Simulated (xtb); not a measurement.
Relaxation of Ge3H5 (drawn as [GeH2][GeH]=[GeH2]). Method: GFN2-xTB as run in xtb 6.7.1.

```bash
xtb start.xyz --gfn 2 --chrg 0 --uhf 1 --ohess vtight --cycles 600 --iterations 500
```

```xyz
8

Ge    -1.030863     0.042723     0.157470
Ge     0.093452     1.312029    -1.590619
Ge     0.193023    -1.477727     1.199194
H     -2.484373     0.038338     0.154486
H      0.215484     2.790504    -1.107792
H      1.447404     0.703952    -1.947371
H      1.680831    -1.503581     0.616404
H     -0.114924    -1.906387     2.518063
```

Output:

```
   -------------------------------------------------
          |                Calculation Setup                |
           -------------------------------------------------

          program call               : xtb start.xyz --gfn 2 --chrg 0 --uhf 1 --ohess vtight --cycles 600 --iterations 500
          coordinate file            : start.xyz


           -------------------------------------------------
          |                 G F N 2 - x T B                 |
           -------------------------------------------------

        Reference                      10.1021/acs.jctc.8b01176
      * Hamiltonian:
        H0-scaling (s, p, d)           1.850000    2.230000    2.230000
        zeta-weighting                 0.500000
      * Dispersion:
        s8                             2.700000
        a1                             0.520000
        a2                             5.000000
        s9                             5.000000
      * Repulsion:
        kExp                           1.500000    1.000000
        rExp                           1.000000
      * Coulomb:
        alpha                          2.000000
        third order                    shell-resolved
        anisotropic                    true
        a3                             3.000000
        a5                             4.000000
        cn-shift                       1.200000
        cn-exp                         4.000000
        max-rad                        5.000000


          ...................................................
          :                      SETUP                      :
          :.................................................:
          :  # basis functions                  35          :
          :  # atomic orbitals                  32          :
          :  # shells                           14          :
          :  # electrons                        17          :
          :  max. iterations                   500          :
          :  Hamiltonian                  GFN2-xTB          :
          :  restarted?                      false          :
          :  GBSA solvation                  false          :
          :  PC potential                    false          :
          :  electronic temp.          300.0000000     K    :
          :  accuracy                    1.0000000          :
          :  -> integral cutoff          0.2500000E+02      :
          :  -> integral neglect         0.1000000E-07      :
          :  -> SCF convergence          0.1000000E-05 Eh   :
          :  -> wf. convergence          0.1000000E-03 e    :
          :  Broyden damping             0.4000000          :
          :  net charge                          0          :
          :  unpaired electrons                  1          :
          ...................................................

 iter      E             dE          RMSdq      gap      omega  full diag
   1     -8.2545342 -0.825453E+01  0.945E+00    1.54       0.0  T
   2     -8.1474104  0.107124E+00  0.859E+00    0.85       1.0  T
   3     -8.0917482  0.556622E-01  0.763E+00    1.77       1.0  T
   4     -8.2306882 -0.138940E+00  0.311E+00    1.34       1.0  T
   5     -8.2651002 -0.344120E-01  0.216E+00    1.17       1.0  T
   6     -8.2721313 -0.703119E-02  0.140E+00    1.24       1.0  T
   7     -8.2752927 -0.316138E-02  0.351E-01    1.32       1.0  T
   8     -8.2754397 -0.146980E-03  0.156E-01    1.32       1.0  T
   9     -8.2754586 -0.189180E-04  0.412E-02    1.33       1.0  T
  10     -8.2754598 -0.118692E-05  0.150E-02    1.33       2.4  T
  11     -8.2754599 -0.805880E-07  0.883E-03    1.33       4.0  T
  12     -8.2754600 -0.925310E-07  0.387E-03    1.33       9.1  T
  13     -8.2754600 -0.414387E-07  0.142E-03    1.33      24.9  T
  14     -8.2754600 -0.388854E-08  0.428E-04    1.33      82.7  T
  15     -8.2754600 -0.345441E-09  0.995E-05    1.33     355.2  T

   *** convergence criteria satisfied after 15 iterations ***

         #    Occupation            Energy/Eh            Energy/eV
      -------------------------------------------------------------
         1        2.0000           -0.6206230             -16.8880
       ...           ...                  ...                  ...
         3        2.0000           -0.5681773             -15.4609
         4        2.0000           -0.4506291             -12.2622
         5        2.0000           -0.4234909             -11.5238
         6        2.0000           -0.4210863             -11.4583
         7        2.0000           -0.3858623             -10.4998
         8        2.0000           -0.3378653              -9.1938
         9        1.0000           -0.2969732              -8.0811 (HOMO)
        10                         -0.2481796              -6.7533 (LUMO)
        11                         -0.1993499              -5.4246
        12                         -0.1648826              -4.4867
        13                         -0.1244043              -3.3852
[...]
     2  32 Ge       2.694     0.159   217.864    28.787
     3  32 Ge       2.694     0.158   217.869    28.787
     4   1 H        0.869    -0.165     8.556     4.581
     5   1 H        0.882    -0.117     6.204     3.899
     6   1 H        0.900    -0.113     6.038     3.845
     7   1 H        0.900    -0.113     6.037     3.844
     8   1 H        0.883    -0.116     6.197     3.897

 Mol. C6AA /au·bohr⁶  :       3224.094780
 Mol. C8AA /au·bohr⁸  :     218539.321430
 Mol. α(0) /au        :        106.161458


Wiberg/Mayer (AO) data.
largest (>0.10) Wiberg bond orders for each atom

 ---------------------------------------------------------------------------
     #   Z sym  total        # sym  WBO       # sym  WBO       # sym  WBO
 ---------------------------------------------------------------------------
     1  32 Ge   2.567 --     4 H    0.869     2 Ge   0.616     3 Ge   0.616
                             5 H    0.150     8 H    0.149
     2  32 Ge   2.570 --     6 H    0.887     5 H    0.827     1 Ge   0.616
                             3 Ge   0.185
     3  32 Ge   2.570 --     7 H    0.887     8 H    0.828     1 Ge   0.616
                             2 Ge   0.185
     4   1 H    0.973 --     1 Ge   0.869
     5   1 H    0.986 --     2 Ge   0.827     1 Ge   0.150
     6   1 H    0.987 --     2 Ge   0.887
     7   1 H    0.987 --     3 Ge   0.887
     8   1 H    0.986 --     3 Ge   0.828     1 Ge   0.149
 ---------------------------------------------------------------------------

Topologies differ in total number of bonds
Writing topology from bond orders to xtbtopo.mol

molecular dipole:
                 x           y           z       tot (Debye)
 q only:       -0.191      -0.534      -0.678
   full:       -0.383      -0.630      -0.779       2.726
molecular quadrupole (traceless):
                xx          xy          yy          xz          yz          zz
 q only:       -3.891      -0.177       2.050       0.635      -0.238       1.841
  q+dip:       -2.238       0.377       0.563       0.649       2.238       1.675
   full:       -3.825      -0.045       1.046       0.288       3.192       2.780

           -------------------------------------------------
          |                Geometry Summary                 |
           -------------------------------------------------

      molecular mass/u    :      222.9223542
   center of mass at/Å    :       -0.1677180      -0.2841797      -0.3511101
  moments of inertia/u·Å² :        0.2782644E+02   0.8947322E+03   0.9118368E+03
rotational constants/cm⁻¹ :        0.6058135E+00   0.1884098E-01   0.1848756E-01

           -------------------------------------------------
          |               Frequency Printout                |
           -------------------------------------------------
 projected vibrational frequencies (cm⁻¹)
eigval :       -0.00    -0.00    -0.00     0.00     0.00     0.00
eigval :       35.35    44.46   122.46   138.75   178.32   236.28
eigval :      279.89   309.57   370.12   422.89   547.13   898.47
eigval :      903.78  1348.22  1393.94  1423.82  1520.43  1552.82
 reduced masses (amu)
   1: 37.76   2: 69.80   3: 70.13   4: 69.60   5: 70.72   6: 70.51   7: 67.84   8: 37.60
   9:  3.72  10: 72.28  11: 24.43  12: 46.27  13:  1.74  14:  2.76  15:  4.23  16:  3.85
  17:  2.43  18:  1.91  19:  1.82  20:  1.88  21:  1.80  22:  1.83  23:  1.92  24:  1.95
Molecule has the following symmetry elements: (sigma)
It seems to be the Cs point group
 IR intensities (km·mol⁻¹)
   1:  9.72   2:  0.57   3:  0.55   4:  0.20   5:  0.22   6:  0.33   7:  1.87   8:  5.88
   9: 14.75  10:  0.79  11: 53.51  12: 53.03  13: 41.65  14:  8.59  15:  9.64  16:  0.89
  17: 90.97  18: 10.75  19:347.58  20:688.77  21:145.61  22:******  23:  1.44  24:******
 Raman intensities (Ä⁴*amu⁻¹)
   1:  0.00   2:  0.00   3:  0.00   4:  0.00   5:  0.00   6:  0.00   7:  0.00   8:  0.00
   9:  0.00  10:  0.00  11:  0.00  12:  0.00  13:  0.00  14:  0.00  15:  0.00  16:  0.00
  17:  0.00  18:  0.00  19:  0.00  20:  0.00  21:  0.00  22:  0.00  23:  0.00  24:  0.00
 output can be read by thermo (or use thermo option).
 writing <g98.out> molden fake output.
 recommended (thermochemical) frequency scaling factor: 1.0
           -------------------------------------------------
          |             Thermodynamic Functions             |
           -------------------------------------------------

cs  symmetry found (for desy threshold:  0.10E+00) used in thermo

          ...................................................
          :                      SETUP                      :
          :.................................................:
          :  # frequencies                          18      :
          :  # imaginary freq.                       0      :
          :  linear?                             false      :
          :  only rotor calc.                    false      :
          :  symmetry                               cs      :
          :  rotational number                       1      :
          :  scaling factor                  1.0000000      :
          :  rotor cutoff                   50.0000000 cm⁻¹ :
          :  imag. cutoff                  -20.0000000 cm⁻¹ :
          :.................................................:

    mode    ω/cm⁻¹     T·S(HO)/kcal·mol⁻¹    T·S(FR)/kcal·mol⁻¹   T·S(vib)
   ------------------------------------------------------------------------
       1     35.35    -1.64108 ( 19.98%)    -1.15907 ( 80.02%)    -1.25539
       2     44.46    -1.50560 ( 38.46%)    -1.09117 ( 61.54%)    -1.25058
       3    122.46    -0.91267 ( 97.30%)    -0.79111 (  2.70%)    -0.90938
       4    138.75    -0.84109 ( 98.34%)    -0.75413 (  1.66%)    -0.83965
       5    178.32    -0.69945 ( 99.39%)    -0.67982 (  0.61%)    -0.69933
       6    236.28    -0.54583 ( 99.80%)    -0.59645 (  0.20%)    -0.54593
       7    279.89    -0.45746 ( 99.90%)    -0.54628 (  0.10%)    -0.45755
   ------------------------------------------------------------------------

   temp. (K)  partition function   enthalpy   heat capacity  entropy
                                   cal/mol     cal/K/mol   cal/K/mol   J/K/mol
 298.15  VIB  0.103E+04             3754.017     18.942     24.215
         ROT  0.364E+06              888.752      2.981     28.427
         INT  0.375E+09             4642.769     21.923     52.643
         TR   0.322E+28             1481.254      4.968     42.088
         TOT                        6124.0229    26.8907    94.7312   396.3555

       T/K    H(0)-H(T)+PV         H(T)/Eh          T*S/Eh         G(T)/Eh
   ------------------------------------------------------------------------
    298.15    0.975925E-02    0.364747E-01    0.450099E-01   -0.853521E-02
   ------------------------------------------------------------------------

         :::::::::::::::::::::::::::::::::::::::::::::::::::::
         ::                  THERMODYNAMIC                  ::
         :::::::::::::::::::::::::::::::::::::::::::::::::::::
         :: total free energy          -8.309745833051 Eh   ::
         ::.................................................::
         :: total energy               -8.301210618936 Eh   ::
         :: zero point energy           0.026715403370 Eh   ::
         :: G(RRHO) w/o ZPVE           -0.035250617485 Eh   ::
         :: G(RRHO) contrib.           -0.008535214114 Eh   ::
         :::::::::::::::::::::::::::::::::::::::::::::::::::::

optimized geometry written to: xtbopt.xyz


           -------------------------------------------------
          | TOTAL ENERGY               -8.301210618936 Eh   |
          | TOTAL ENTHALPY             -8.264735963825 Eh   |
          | TOTAL FREE ENERGY          -8.309745833051 Eh   |
          | GRADIENT NORM               0.000736914367 Eh/α |
          | HOMO-LUMO GAP               1.972856557205 eV   |
           -------------------------------------------------
```

xtb reports convergence, but the final gradient norm is 0.00074 Eh/bohr, above the vtight target though within xtb's default threshold. The Hessian shows no imaginary frequency.
